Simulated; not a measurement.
Values are calculated unless marked as measured or tabulated.
The astatine ion At2+, configuration [Xe] 4f12.5 5d10 6s2 6p4.5 (fractional occupations, a model configuration).

Level of theory: Dirac Kohn-Sham, PBE, spin-unpolarised, spherical densities, finite nucleus; open shells fill j = l - 1/2 first; Fermi nuclear charge, rms radius 5.5391 fm (a radial shooting solver on a logarithmic mesh with Libxc functionals).

Energy parts (eV):
part                       energy
total                  -623341.99
kinetic                 735038.70
electron-nucleus      -1581484.18
Hartree                 234340.72
exchange-correlation    -11237.23

Orbitals (lengths in bohr, moments of r in powers of bohr; r(max) is where P^2 peaks):
[
 {"orbital": "1s1/2", "occ.": "2", "eigenvalue (eV)": "-95724.79", "r(max)": "0.009301"},
 {"orbital": "2s1/2", "occ.": "2", "eigenvalue (eV)": "-17385.48", "r(max)": "0.05457"},
 {"orbital": "2p1/2", "occ.": "2", "eigenvalue (eV)": "-16729.47", "r(max)": "0.03965"},
 {"orbital": "2p3/2", "occ.": "4", "eigenvalue (eV)": "-14130.32", "r(max)": "0.04771"},
 {"orbital": "3s1/2", "occ.": "2", "eigenvalue (eV)": "-4287.439", "r(max)": "0.1536"},
 {"orbital": "3p1/2", "occ.": "2", "eigenvalue (eV)": "-3988.359", "r(max)": "0.1428"},
 {"orbital": "3p3/2", "occ.": "4", "eigenvalue (eV)": "-3402.425", "r(max)": "0.1590"},
 {"orbital": "3d3/2", "occ.": "4", "eigenvalue (eV)": "-2912.279", "r(max)": "0.1231"},
 {"orbital": "3d5/2", "occ.": "6", "eigenvalue (eV)": "-2789.121", "r(max)": "0.1275"},
 {"orbital": "4s1/2", "occ.": "2", "eigenvalue (eV)": "-1049.577", "r(max)": "0.3434"},
 {"orbital": "4p1/2", "occ.": "2", "eigenvalue (eV)": "-917.9372", "r(max)": "0.3402"},
 {"orbital": "4p3/2", "occ.": "4", "eigenvalue (eV)": "-769.8397", "r(max)": "0.3722"},
 {"orbital": "4d3/2", "occ.": "4", "eigenvalue (eV)": "-555.7046", "r(max)": "0.3617"},
 {"orbital": "4d5/2", "occ.": "6", "eigenvalue (eV)": "-527.8801", "r(max)": "0.3712"},
 {"orbital": "4f5/2", "occ.": "6", "eigenvalue (eV)": "-249.4944", "r(max)": "0.3223"},
 {"orbital": "4f7/2", "occ.": "6.5", "eigenvalue (eV)": "-242.7412", "r(max)": "0.3265"},
 {"orbital": "5s1/2", "occ.": "2", "eigenvalue (eV)": "-221.6544", "r(max)": "0.7281"},
 {"orbital": "5p1/2", "occ.": "2", "eigenvalue (eV)": "-173.4802", "r(max)": "0.7557"},
 {"orbital": "5p3/2", "occ.": "4", "eigenvalue (eV)": "-141.6679", "r(max)": "0.8267"},
 {"orbital": "5d3/2", "occ.": "4", "eigenvalue (eV)": "-71.6848", "r(max)": "0.9191"},
 {"orbital": "5d5/2", "occ.": "6", "eigenvalue (eV)": "-67.2229", "r(max)": "0.9444"},
 {"orbital": "6s1/2", "occ.": "2", "eigenvalue (eV)": "-40.9145", "r(max)": "1.631"},
 {"orbital": "6p1/2", "occ.": "2", "eigenvalue (eV)": "-28.6771", "r(max)": "1.824"},
 {"orbital": "6p3/2", "occ.": "2.5", "eigenvalue (eV)": "-24.2763", "r(max)": "2.026"}
]

The highest occupied level is 6p3/2 at -24.276 eV. Summed over all electrons, <r^2> = 57.19 bohr^2, which gives a Langevin (diamagnetic) susceptibility term of -45.3 x 10^-6 cm^3/mol. The density falls to 0.001 e/bohr^3 at r = 4.00 bohr. The electron density at the nucleus is 3.504e+06 e/bohr^3.

Cost: the run behind this took 0.13 s (wall time) on one thread (processor not recorded).
